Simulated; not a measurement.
Consider the hydrogenolysis of a C–O bond: `Oc1cccnc1` + H₂ → pyridine + H₂O.

Program: an electronic-structure code. Geometries: PBE0-D4/def2-TZVP. ΔE: electronic, gas phase. CCSD(T)/CBS is the MP2 limit (def2-TZVPP, def2-QZVPP) plus CCSD(T) − MP2 in def2-TZVPP, frozen cores. This one scheme is used for every species. Functionals use def2-TZVPP. HSE06 is defined as in plane-wave codes. One conformer a species, not always the lowest.

`Oc1cccnc1`:

```xyz
12

O    -0.221    2.342   -0.106
C    -0.056    1.000   -0.089
C    -0.770    0.252    0.835
C    -0.592   -1.119    0.842
C     0.286   -1.692   -0.067
N     0.971   -0.980   -0.953
C     0.801    0.333   -0.960
H     0.334    2.724   -0.794
H    -1.443    0.748    1.524
H    -1.130   -1.741    1.547
H     0.445   -2.766   -0.083
H     1.373    0.899   -1.695
```

H₂:

Z-matrix (Å, degrees):
```
H
H 1 0.746
```

`c1ccncc1`:

Cartesian coordinates in Å:
```
C 0.156 -0.734 0.920
C -1.117 -0.428 0.466
C -1.243 0.435 -0.612
N -0.210 0.988 -1.238
C 1.005 0.686 -0.793
C 1.242 -0.165 0.277
H 0.298 -1.404 1.760
H -1.998 -0.848 0.936
H -2.227 0.696 -0.992
H 1.836 1.148 -1.319
H 2.257 -0.373 0.594
```

H₂O:

```xyz
3

O     0.049    0.375    0.090
H    -0.574    0.002   -0.537
H     0.525   -0.377    0.447
```

Q: Is it downhill or uphill in electronic energy at CCSD(T)/CBS, and by how much? (Best estimate.)

A: The calculation gave: Downhill: ΔE = -0.92 eV.

Q: What do these levels give: BLYP-D4, BHLYP-D4, ωB97X-V, B2PLYP, r2SCAN, PBE0, r2SCANh, HSE06, CCSD/def2-TZVPP, CCSD(T)/def2-TZVPP, HF/def2-QZVPP, MP2/def2-QZVPP? (Best estimate.)

A: the program gave: BLYP-D4 -0.71, BHLYP-D4 -0.88, ωB97X-V -0.79, B2PLYP -0.85, r2SCAN -0.72, PBE0 -0.81, r2SCANh -0.75, HSE06 -0.80, CCSD/def2-TZVPP -0.93, CCSD(T)/def2-TZVPP -0.88, HF/def2-QZVPP -1.05, MP2/def2-QZVPP -0.89 eV.

Q: What do rigid-rotor, harmonic-oscillator terms from PBE0-D4/def2-TZVP frequencies (298.15 K, 1 bar) make of the CCSD(T)/CBS value? (An estimate is asked.)

A: Computed: ΔZPE = +0.19 eV, ΔH = -0.74 eV, ΔS = 30 J/(mol·K), ΔG = -0.83 eV.

Largest T1 diagnostic among the species: 0.012.

Leaving LDA and LC-ωPBE aside and taking each functional with its dispersion term where it has one, the values, not all of them listed here, spread over 0.21 eV, from BHLYP-D4 to revPBE-D4. LDA lies +0.14 eV from PBE without D4. From r2SCAN to r2SCAN0 (25 % exact exchange), in def2-TZVPP and without D4, ΔE moves by −0.09 eV. At CCSD(T), def2-SVP lies +0.21 eV from the extrapolated value and def2-TZVPP +0.04 eV.

Wall-clock times of runs on species here (2 to 12 atoms): CCSD(T)/def2-QZVPP single point (2 runs), 0.15 to 1.4 s each on 2 threads; BLYP-D4/def2-TZVPP single point (4 runs), 0.1 to 3.4 s each on 2 to 4 threads; BHLYP-D4/def2-TZVPP single point (4 runs), 0.1 to 6.5 s each on 2 to 4 threads; LC-wPBE/def2-TZVPP single point (2 runs), 4 to 5.5 s each on 4 threads; MP2/def2-QZVPP single point (2 runs), 43 to 44 s each on 4 threads; CCSD(T)/def2-TZVPP single point (4 runs), 0.1 s to 5.4 min each on 2 to 4 threads. They ran on Arm Neoverse N1 or Intel Xeon (where recorded). Some hosts were shared, so the times are rough. The program was a development build.
